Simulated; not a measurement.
Trend from Ne2+ to Rn2+: ionisation energy by Delta-SCF between NIST ground configurations, and size. Calculated with a radial shooting solver on a logarithmic mesh with Libxc functionals: Dirac Kohn-Sham, PBE, spin-unpolarised, spherical densities, finite nucleus; open shells are shared between the two j in proportion to 2j + 1; Fermi nuclear charge, rms radius of each element as measured or else 0.836 A^(1/3) + 0.57 fm.

species      configuration  IE (eV)  NIST (eV)       kind   -e(HOMO) (eV)  r at 0.001 e/bohr^3 (bohr)
Ne2+          [He] 2s2 2p4   67.430     63.423       exp.  54.775 (2p3/2)                        2.38
Ar2+          [Ne] 3s2 3p4   42.584      40.74  semi-emp.  35.346 (3p3/2)                        3.19
Kr2+     [Ar] 3d10 4s2 4p4   37.084      35.84       exp.  30.714 (4p3/2)                        3.48
Xe2+     [Kr] 4d10 5s2 5p4   31.763      31.05  semi-emp.  26.148 (5p3/2)                        3.87
Rn2+              [Hg] 6p4   30.009         29  semi-emp.  23.766 (6p3/2)                        4.02

Reference values: NIST Atomic Spectra Database (exp. = measured, semi-emp. = semi-empirical, theory = theoretical value adopted there). Spin polarisation and multiplet splitting are left out, so open shells lie too high by an amount that depends on their filling. Sharing an open shell by 2j + 1 raises it above the true ground level by a part of the spin-orbit splitting, which enters the differences from NIST.

Beside tabulated values, note that spin-unpolarised runs miss the spin-polarisation part of the exchange energy of open shells.

Cost: 10 timed runs behind this needed 0.03 to 0.17 s of wall time each (median 0.08 s), on one thread (processor not recorded).
